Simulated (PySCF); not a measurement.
Excitation energy of At by level of theory

At [Xe] 4f14 5d10 6s2 6p5 (2P) → At [Xe] 4f14 5d10 6s2 6p4 7s1 (4P), as a difference of total energies. All numbers are calculated (PySCF 2.14, the spin-free X2C one-electron Hamiltonian (Gaussian nucleus), in aug-cc-pVTZ-DK3 (9s8p6d3f, 84 functions)). Correlated levels: valence: [Xe] 4f14 5d10 frozen. The calculations carry no spin-orbit coupling.

```json
{"method": "UHF", "excitation energy (eV)": "5.811"}
{"method": "MP2 (valence)", "excitation energy (eV)": "6.128"}
{"method": "SCS-MP2 (valence)", "excitation energy (eV)": "6.258"}
{"method": "CCSD (valence)", "excitation energy (eV)": "6.146"}
{"method": "CCSD(T) (valence)", "excitation energy (eV)": "6.148"}
```

Problem. How much does correlation contribute at CCSD(T) (valence)?

Solution. 6.148 − (5.811) = 0.337 eV, measured against UHF.

Spin-orbit coupling is strong in these open shells (close to jj coupling). The scalar numbers leave it out and a first-order estimate fails, so it can dominate the gap to the real levels.

The promoted electron is Rydberg-like, and one or two diffuse shells describe it only roughly, which tends to raise the upper state.
